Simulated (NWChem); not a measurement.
```
                 SMILES   formula  geometry optimised at
-  --------------------  --------  ---------------------
A        [Si](O)(I)(O)O   SiH3O3I          PBE0/def2-SVP
B            [I][Be][I]      BeI2          PBE0/def2-SVP
C  [OH][In]([CH]=C)[OH]  C2H5InO2          PBE0/def2-SVP
D          [OH][Cd][OH]    CdH2O2          PBE0/def2-SVP
```

Rank by dipole moment, lowest first, as NWChem gives it at TPSS/STO-3G, non-relativistic. Flexible species stand in one conformer each, which need not be the lowest.

B (0.00 D), C (1.05 D), D (1.34 D), A (1.74 D)
